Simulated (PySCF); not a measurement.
**29Si chemical shifts**

Level of theory: GFN2-xTB structure, shielding tensors at PBE0/pcSseg-1 (GIAO), in PySCF 2.14 (relativity neglected, rapidly exchanging positions averaged, one computed conformer, gas phase).

Shieldings were converted by a linear fit to measured shifts: 29Si (scatter 8.9 ppm rms, 25.8 ppm with the 6 outliers that the fit left out vs TMS, solution or neat liquid). Occasional misses reach two or three times the rms, and more in compound classes unlike the fitted ones.

Problem. Give the 29Si shifts of `CC#C[C@@]1(F)C[SiH2]SC1`, `CC#C/C(C)=C(/F)[SiH2]S`, `CO[C@H]1O[SiH2]C(F)=C[SiH2]1`, `CN(C)[Si@@H](C)N(C)[SiH3]`, `C=CCC(F)(F)[SiH2][SiH2]N`, `C=C(C)C(F)(F)[SiH2][SiH2]N`.

Solution. 
```json
{"compound": "CC#C[C@@]1(F)C[SiH2]SC1", "environment": "silicon bonded to C, S, 2 H, in a 5-membered ring", "δ (ppm)": "-22.8"}
{"compound": "CC#C/C(C)=C(/F)[SiH2]S", "environment": "silicon bonded to C, S, 2 H", "δ (ppm)": "-43.0"}
{"compound": "[CH3:1][O:2][C@H:3]1[O:4][SiH2:5][C:6]([F:7])=[CH:8][SiH2:9]1", "environment": "Si5: silicon bonded to C, O, 2 H, in a 6-membered ring", "δ (ppm)": "-45.4"}
{"compound": "[CH3:1][O:2][C@H:3]1[O:4][SiH2:5][C:6]([F:7])=[CH:8][SiH2:9]1", "environment": "Si9: silicon bonded to 2 C, 2 H, in a 6-membered ring", "δ (ppm)": "-52.2"}
{"compound": "[CH3:1][N:2]([CH3:3])[Si@@H:4]([CH3:5])[N:6]([CH3:7])[SiH3:8]", "environment": "Si4: silicon bonded to C, 2 N, H", "δ (ppm)": "-18.0"}
{"compound": "[CH3:1][N:2]([CH3:3])[Si@@H:4]([CH3:5])[N:6]([CH3:7])[SiH3:8]", "environment": "Si8: silicon bonded to N, 3 H", "δ (ppm)": "-48.1"}
{"compound": "[CH2:1]=[CH:2][CH2:3][C:4]([F:5])([F:6])[SiH2:7][SiH2:8][NH2:9]", "environment": "Si8: silicon bonded to N, Si, 2 H", "δ (ppm)": "-48.5"}
{"compound": "[CH2:1]=[CH:2][CH2:3][C:4]([F:5])([F:6])[SiH2:7][SiH2:8][NH2:9]", "environment": "Si7: silicon bonded to C, Si, 2 H", "δ (ppm)": "-67.9"}
{"compound": "[CH2:1]=[C:2]([CH3:3])[C:4]([F:5])([F:6])[SiH2:7][SiH2:8][NH2:9]", "environment": "Si8: silicon bonded to N, Si, 2 H", "δ (ppm)": "-48.9"}
{"compound": "[CH2:1]=[C:2]([CH3:3])[C:4]([F:5])([F:6])[SiH2:7][SiH2:8][NH2:9]", "environment": "Si7: silicon bonded to C, Si, 2 H", "δ (ppm)": "-59.6"}
```

Problem. Order these by 29Si shift, lowest first.
A. C=C[C@@H]1C[Si@H](F)CC1=S
B. CC#C/C(C)=C(\F)[SiH2]S
C. CC#C[C@@]1(F)C[SiH2]SC1
D. CSC1=CC=C(CF)[SiH2]1

Solution. D (-49.9 ppm, silicon bonded to 2 C, 2 H, in a 5-membered ring), B (-41.9 ppm, silicon bonded to C, S, 2 H), C (-22.8 ppm, silicon bonded to C, S, 2 H, in a 5-membered ring), A (15.9 ppm, silicon bonded to 2 C, F, H, in a 5-membered ring).

Cost: 10 timed runs behind this (PBE0/pcSseg-1 NMR shielding; inputs of 18 to 24 atoms) took 64 s to 1.8 min of wall time each (median 86 s), on one thread of Arm Neoverse N1 or Arm Neoverse V1. The hosts were shared, so the times are rough.
